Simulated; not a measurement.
Removal energies from neutral flerovium, [Rn] 5f14 6d10 7s2 7p2, by Delta-SCF beside the eigenvalue of the level emptied. Method: scalar-relativistic Kohn-Sham, PBE, spin-polarised, spherical densities, finite nucleus; Fermi nuclear charge, rms radius of each element as measured or else 0.836 A^(1/3) + 0.57 fm; computed with a radial shooting solver on a logarithmic mesh with Libxc functionals. Open shells are filled with parallel spins first.

\begin{tabular}{lrrr}
removed from & final configuration & Delta-SCF (eV) & -eigenvalue (eV) \\ \hline
7p & [Rn] 5f14 6d10 7s2 7p1 & 6.492 & 3.628 \\
7s & [Rn] 5f14 6d10 7s1 7p2 & 18.917 & 14.981 \\
6d & [Rn] 5f14 6d9 7s2 7p2 & 22.007 & 16.929 \\
6p & [Hg] 5f14 6p5 6d10 7s2 7p2 & 83.520 & 77.395 \\
\end{tabular}

Timing: 5 timed runs behind this took 0.55 to 5.5 s of wall time each (median 0.64 s), on one thread (processor not recorded).
